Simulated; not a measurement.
Energy profile

The step: CH₄BFOS ([CH3][O][B]([F])[SH]) → CH₂BFO ([F][B]1[CH2][O]1) + H₂S; bonds formed: B1–C4, S2–H5; bonds broken: B1–S2, C4–H5 (atoms numbered as in the saddle structure below).

B1  (-0.128, -0.364, 0.702)
S2  (0.741, 1.490, 1.079)
O3  (-1.300, -0.350, -0.017)
C4  (-0.163, -0.623, -0.878)
H5  (0.917, 0.456, -0.041)
F6  (0.253, -1.182, 1.692)
H7  (-0.176, 2.141, 0.345)
H8  (-0.060, 0.094, -1.692)
H9  (-0.084, -1.663, -1.191)
(Å)

Electronic energies by CCSD(T) at an estimated basis limit (MP2 extrapolated from triple and quadruple zeta, plus CCSD(T) − MP2 in triple zeta), on PBE0-D4/def2-TZVP structures; CH4BFOS, closed shell; no counterpoise correction. Program: an electronic-structure code. Basis: def2-TZVPP and def2-QZVPP. Cores are frozen in the correlated methods. Extrapolation: Hartree–Fock as exp(−7.88 √X), correlation as X^−2.97.

(1) Give the profile in kJ/mol, counted from the start structure. (To be estimated.)

The T1 diagnostic stays at or below 0.015.

Answers

(1) The calculation gives:
```csv
point,kJ/mol
start structure,0.0
saddle,332.0
end structure,236.9
"separated: CH2BFO (linked as [F][B]1[CH2][O]1; B1, O3, C4, F6, H8, H9; singlet) + H2S (S2, H5, H7; singlet)",248.3
```

For scale, one of the runs: CCSD(T)/def2-TZVPP, 222 basis functions (an equivalent command: `dft run in.yaml --threads 4`). The run took 90 s on 4 CPU threads (shared host), with 3.6 GiB of host memory at its peak.
